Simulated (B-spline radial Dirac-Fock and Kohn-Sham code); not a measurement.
## Auger decay of the L2 hole in Md³⁺

System: Md³⁺, [Rn] 5f12.

The run's input, task.json:

```json
{"items": [{
  "Z": 101,
  "q": 3,
  "cfg": [[1, 0, 2], [2, 0, 2], [2, 1, 6], [3, 0, 2], [3, 1, 6], [3, 2, 10], [4, 0, 2], [4, 1, 6], [4, 2, 10], [4, 3, 14], [5, 0, 2], [5, 1, 6], [5, 2, 10], [5, 3, 12], [6, 0, 2], [6, 1, 6]],
  "A": 258,
  "rrms": 5.8921,
  "do": ["binding", "quiet", "decay"],
  "holes": ["K", "L1", "L2", "L3", "M1", "M2", "M3", "M4", "M5", "N1", "N2", "N3", "N4", "N5", "N6", "N7"]
}]}
```

Run with: `python xray_run.py task.json out`

Method: one-electron (LDA, Dirac) transition rates at Dirac-Fock energies. Computed with a radial atomic solver. Kinetic energies are configuration averages from the vacuum level; the two-hole energies are estimated from single-hole states.

| transition | kinetic energy (eV) | width (meV) | share (%) |
| --- | --- | --- | --- |
| L2-L3M3 | 349.2 | 213 | 3.7 |
| L2-L3M4 | 995.1 | 1280 | 22.1 |
| L2-L3M5 | 1282.6 | 274 | 4.7 |
| L2-L3N2 | 4151.4 | 274 | 4.7 |
| L2-L3N3 | 4559.7 | 48.0 | 0.8 |
| L2-L3N4 | 4875.5 | 267 | 4.6 |
| L2-L3N5 | 4949.8 | 60.0 | 1.0 |
| L2-L3O2 | 5624.8 | 65.8 | 1.1 |
| L2-L3O4 | 5859.1 | 57.5 | 1.0 |
| L2-M1M2 | 12848.2 | 170 | 2.9 |
| L2-M2M2 | 13259.7 | 166 | 2.9 |
| L2-M2M3 | 14727.5 | 371 | 6.4 |
| L2-M2M4 | 15398.3 | 157 | 2.7 |
| L2-M2M5 | 15660.3 | 213 | 3.7 |
| L2-M3M4 | 16843.3 | 174 | 3.0 |
| L2-M4M4 | 17501.5 | 116 | 2.0 |
| L2-M4M5 | 17774.9 | 462 | 8.0 |
| L2-M2N2 | 18510.2 | 74.7 | 1.3 |
| L2-M2N3 | 18911.2 | 98.7 | 1.7 |
| L2-M2N5 | 19300.3 | 56.5 | 1.0 |
| L2-M3N2 | 19954.3 | 65.0 | 1.1 |
| L2-M4N4 | 21347.5 | 50.6 | 0.9 |
| L2-M4N5 | 21417.2 | 112 | 1.9 |
| L2-M5N4 | 21618.3 | 81.8 | 1.4 |

Coster-Kronig rates are the weakest part of this model and often come out 1.5 to 2.5 times too large. The listed channels hold 85 % of the non-radiative rate. Summed by principal shells, of 5.80 eV in all: LMM 32.9 %, LLM 30.5 %, LMN 15.1 %, LLN 12.1 %, LMO 3.5 %, LLO 2.7 %.
